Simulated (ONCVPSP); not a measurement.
Pseudopotential generation for scandium (Sc): ONCV, PBEsol, scalar-relativistic.

| Item | Value |
| --- | --- |
| Element | Sc |
| Generator | ONCVPSP 4.0.1 |
| Type | optimised norm-conserving Vanderbilt (ONCV) |
| Functional | PBEsol |
| Relativity | scalar-relativistic |
| Frozen core | [Ne] 3s2 |
| Valence charge | 9 |
| Reference configuration | 3p6 3d1 4s2 |
| Partial waves | 4s: rc 2.60 bohr, ncon 4, nbas 8, qcut 2.6 1/bohr, 2 projectors, debl 3.7 Ha; 3p: rc 1.45 bohr, ncon 4, nbas 7, qcut 10.5 1/bohr, 2 projectors, debl 2.6 Ha; 3d: rc 1.85 bohr, ncon 4, nbas 9, qcut 8.1 1/bohr, 2 projectors, debl 2.7 Ha |
| Local potential | polynomial inside 1.25 bohr (lpopt 5, dvloc0 4 Ha) |
| Core correction | polynomial model core, fcfact 0.25 |

(1) Estimate the cutoffs (Ha) at which the residual kinetic energy of the hardest occupied pseudo-wave falls to 1 and 0.1 mHa per electron.

(2) What does a ghost test show?

Results:

(1) 25 Ha and 30 Ha.

(2) No bound ghost flagged; GHOST(+) flagged for s at 53.8 eV.

Its largest configuration-test error is -19 meV (3p6 3d1 4s0). 1 of 4 tests not solved or not reliable.

The ONCVPSP run behind this took 3.6 s on one thread (processor not recorded).
